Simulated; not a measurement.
Kinetic energies: the exact non-interacting value of the Kohn-Sham orbitals and orbital-free approximations, in hartree. Species: Mn+ [Ar] 3d5 4s1; Ge4+ [Ar] 3d10; Th88+ [He]; Cm+ [Rn] 5f7 7s2. Calculated with a radial shooting solver on a logarithmic mesh with Libxc functionals: non-relativistic Kohn-Sham, r2SCAN, spin-polarised, spherical densities, point nucleus; meta-GGA in the generalised Kohn-Sham scheme. Every spin shell is full or empty, so the densities are truly spherical. Functionals are evaluated on that one density, not self-consistently.

| functional | Mn+ | Ge4+ | Th88+ | Cm+ |
|---|---|---|---|---|
| exact | 1149.83 | 2071.92 | 8043.87 | 28392.1 |
| Thomas-Fermi | 1074.0 | 1944.2 | 7380.4 | 27162 |
| TF + vW | 1680.9 | 2947.3 | 15424 | 36618 |
| TF + vW/5 | 1195.4 | 2144.8 | 8989.2 | 29053 |
| APBEK | 1151.2 | 2073.0 | 8219.7 | 28411 |
| Perdew 92 | 1141.6 | 2055.9 | 8275.9 | 28215 |
| Thakkar | 1145.8 | 2061.5 | 8247.9 | 28163 |
| LKT | 1443.3 | 2547.0 | 13092 | 32619 |
| PG1 | 1384.0 | 2448.5 | 12505 | 31682 |

Time and hardware: 4 timed runs behind this needed 0.09 to 0.52 s of wall time each, on one thread (processor not recorded).
